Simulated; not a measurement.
The numbers below are computed, except where a source is named.
All-electron atom: Cm I in [Rn] 5f7 7s2 7p1 (not the ground configuration). Code: a radial shooting solver on a logarithmic mesh with Libxc functionals. Model: scalar-relativistic Kohn-Sham, PBE, spin-polarised, spherical densities, finite nucleus; open shells are filled with parallel spins first (spin-orbit coupling, left out, can overturn this in heavy ions); Fermi nuclear charge, rms radius 5.8153 fm.

Normalised radial functions P(r) = r R(r), r in bohr:

r,6p down,7p down
0.002325,0.0096,0.0025
0.00275,0.0124,0.0033
0.003253,0.0161,0.0043
0.003817,0.0205,0.0054
0.004516,0.0263,0.0070
0.005342,0.0336,0.0089
0.006268,0.0423,0.0112
0.007415,0.0533,0.0142
0.008772,0.0665,0.0177
0.01038,0.0819,0.0218
0.01218,0.0985,0.0262
0.0144,0.1172,0.0312
0.01704,0.1361,0.0362
0.02,0.1524,0.0405
0.02365,0.1647,0.0438
0.02798,0.1683,0.0447
0.03284,0.1593,0.0423
0.03884,0.1323,0.0351
0.04595,0.0843,0.0224
0.05436,0.0156,0.0041
0.06379,-0.0634,-0.0169
0.07546,-0.1472,-0.0392
0.08926,-0.2111,-0.0561
0.1047,-0.2305,-0.0612
0.1239,-0.1878,-0.0498
0.1466,-0.0760,-0.0199
0.172,0.0746,0.0201
0.2035,0.2306,0.0615
0.2407,0.3188,0.0846
0.2847,0.2838,0.0747
0.3341,0.1247,0.0317
0.3953,-0.1266,-0.0354
0.4676,-0.3643,-0.0979
0.5487,-0.4741,-0.1247
0.6491,-0.3969,-0.0999
0.7678,-0.1297,-0.0241
0.901,0.2236,0.0718
1.066,0.5816,0.1617
1.261,0.8267,0.2080
1.492,0.9100,0.1925
1.75,0.8468,0.1197
2.07,0.6802,-0.0027
2.449,0.4768,-0.1476
2.874,0.3001,-0.2820
3.4,0.1611,-0.3970
4.022,0.0741,-0.4664
4.72,0.0300,-0.4811
5.583,0.0095,-0.4451
6.605,0.0024,-0.3687
7.813,0.0005,-0.2716
9.169,0.0001,-0.1813
10.85,0.0000,-0.1052
12.83,0.0000,-0.0539
15.06,0.0000,-0.0252
17.81,0.0000,-0.0098

6p down: eigenvalue -26.704 eV, 4 radial nodes at r = 0.0562, 0.159, 0.365, 0.816 bohr, <r> = 1.70 bohr, 90 % of the charge inside 2.45 bohr. 7p down (empty): eigenvalue -1.516 eV, 5 radial nodes at r = 0.0562, 0.159, 0.363, 0.801, 2.06 bohr, <r> = 5.45 bohr, 90 % of the charge inside 8.10 bohr.

Run time: the calculation behind this needed 0.34 s of wall time on one thread (processor not recorded).
